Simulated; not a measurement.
`C[Se][SiH]([Se]C)[Se]C` + fluoromethane → `C[Se]CF` + `C[Se][SiH2][Se]C`  (formal exchange of groups at the Se–Si bond)

Computed with an electronic-structure code on PBE0-D4/def2-TZVP structures; ΔE is electronic, products minus reactants. CBS: MP2 limit from def2 TZ/QZ plus the TZ coupled-cluster correction, frozen cores. This one scheme is used for every species. Functionals use def2-TZVPP. For Se outer-core shells are correlated without core-valence functions, which leaves a few kJ/mol of doubt a bond. Scalar relativity is left out up to krypton. One conformer a species, not always the lowest.

```csv
level,ΔE (kJ/mol)
PBE-D4,110.2
r2SCAN-D4,109.8
PBE0-D4,115.2
ωB97X-V,106.0
ωB97M-V,108.7
SCS-MP2/def2-TZVPP,113.0
CCSD/def2-TZVPP,108.0
SCS-MP2/def2-QZVPP,115.8
```

Q: What does CCSD(T)/CBS give? (Estimate.)

A: the program gave: +116.3 kJ/mol. The listed levels differ from it by -6.1, -6.5, -1.1, -10.3, -7.6, -3.3, -8.3, -0.5 kJ/mol.

Largest T1 diagnostic among the species: 0.010.

The D4 term adds +17.4 kJ/mol with B3LYP and +10.1 kJ/mol with PBE0; it sums over pairs of atoms, weighted by their polarisabilities, and B3LYP, whose exchange is more repulsive, gets the larger term. In def2-TZVPP, CCSD(T) changes the Hartree–Fock value by +8.8 kJ/mol (the triples alone add +2.3 kJ/mol) and MP2 changes it by +19.4 kJ/mol. From PBE to PBE0 (25 % exact exchange), in def2-TZVPP and without D4, ΔE moves by +5.5 kJ/mol.

CCSD(T)/CBS has its own doubt, a few kJ/mol and more with outer-core shells, so smaller differences from it don't rank the levels.

B3LYP here is the variant with VWN-RPA as its local correlation; programs differ in this.

Wall-clock times of runs on species here (5 to 17 atoms): PBE-D4/def2-TZVPP single point (4 runs), 0.7 to 3.5 s each on 2 to 4 threads, plus one NVIDIA H100 GPU for 2 of the runs; PBE0-D4/def2-TZVP vibrational analysis (2 runs), 7.5 s to 1.8 min each on 2 to 4 threads. They ran on AMD EPYC 7R13 or Arm Neoverse V1 (where recorded). Some hosts and some GPUs were shared with other jobs. The program was a development build.
